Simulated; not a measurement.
Results of a calculation; reference values are marked as such.
Species: Tb3+. Configuration: [Kr] 4d10 4f9 5s2 5p5 (not the ground configuration). Level of theory: Dirac Kohn-Sham, PBE, spin-unpolarised, spherical densities, finite nucleus; open shells are shared between the two j in proportion to 2j + 1; Fermi nuclear charge, rms radius 5.06 fm (a radial shooting solver on a logarithmic mesh with Libxc functionals).

Unscreened Slater integrals over Kohn-Sham orbitals (hartree). Large and small components are both included. Empty in this configuration: 5d3/2.

F0(4f7/2,4f7/2): 1.0760
F2(4f7/2,4f7/2): 0.49860
F4(4f7/2,4f7/2): 0.31029
F6(4f7/2,4f7/2): 0.22252
F0(4f7/2,4f5/2): 1.0840
F2(4f7/2,4f5/2): 0.50267
F4(4f7/2,4f5/2): 0.31291
G2(4f7/2,4f5/2): 0.50155
G4(4f7/2,4f5/2): 0.31225
G6(4f7/2,4f5/2): 0.22395
F0(4f7/2,5p3/2): 0.69221
F2(4f7/2,5p3/2): 0.24183
G2(4f7/2,5p3/2): 0.13222
G4(4f7/2,5p3/2): 0.10073
F0(4f7/2,5p1/2): 0.72574
G4(4f7/2,5p1/2): 0.11465
F0(4f7/2,5d3/2): 0.52782
F2(4f7/2,5d3/2): 0.14139
G3(4f7/2,5d3/2): 0.059351
G5(4f7/2,5d3/2): 0.044518
F0(4f5/2,4f5/2): 1.0920
F2(4f5/2,4f5/2): 0.50688
F4(4f5/2,4f5/2): 0.31562
F0(4f5/2,5p3/2): 0.69433
F2(4f5/2,5p3/2): 0.24005
G2(4f5/2,5p3/2): 0.12918
G4(4f5/2,5p3/2): 0.098773
F0(4f5/2,5p1/2): 0.72816
G2(4f5/2,5p1/2): 0.14908
F0(4f5/2,5d3/2): 0.52881
F2(4f5/2,5d3/2): 0.13963
G1(4f5/2,5d3/2): 0.074090
G3(4f5/2,5d3/2): 0.057682
F0(5p3/2,5p3/2): 0.58142
F2(5p3/2,5p3/2): 0.31436
F0(5p3/2,5p1/2): 0.59800
G2(5p3/2,5p1/2): 0.31980
F0(5p3/2,5d3/2): 0.47830
F2(5p3/2,5d3/2): 0.23583
G1(5p3/2,5d3/2): 0.28129
G3(5p3/2,5d3/2): 0.17375
F0(5p1/2,5p1/2): 0.61664
F0(5p1/2,5d3/2): 0.48637
G1(5p1/2,5d3/2): 0.26417
F0(5d3/2,5d3/2): 0.41885
F2(5d3/2,5d3/2): 0.22056

Run time: the calculation behind this took 0.16 s of wall time on one thread (processor not recorded).
